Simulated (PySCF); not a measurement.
# Diatomics of B with the halogens

MP2 with double-zeta basis sets in PySCF, for the lowest determinant that a PBE0 search found; no spin–orbit coupling. De refers to high-spin ground-configuration atoms.

```
 M               basis  reference, frozen orbitals  state (unpaired electrons)  Re (Å)  ωe (cm⁻¹)  De (eV)
 F          x2c-SVPall                      RHF, 2      singlet (closed shell)   1.269       1431     7.91
Cl            def2-SVP                      RHF, 6      singlet (closed shell)   1.703        915     5.23
Br  cc-pVDZ/cc-pVDZ-PP                      RHF, 5      singlet (closed shell)   1.899        713     4.34
 I          x2c-SVPall                     RHF, 19      singlet (closed shell)   2.119        610     3.56
At            def2-SVP                      RHF, 5      singlet (closed shell)   2.225        554     3.15
```

The shortest bond is that of BF (1.269 Å), the longest that of BAt (2.225 Å). BF is bound most strongly (7.91 eV) and BAt least (3.15 eV).

The rows differ in basis set, which adds steps of its own.

Down a group the atoms grow and get heavier, so bonds lengthen and wavenumbers fall; this series shows no clear exception.

Correlated steps freeze the inner cores (2 to 19 orbitals); shallow outer-core shells are correlated. Correlated levels converge slowly with the basis: in double zeta they bind strong bonds too weakly, by up to about 1 eV, and carry superposition errors of some tenths. Spin–orbit coupling is left out, which matters for elements this heavy, above all for dissociation energies. Where the molecule has an RHF reference, its open-shell atoms are computed with UHF.
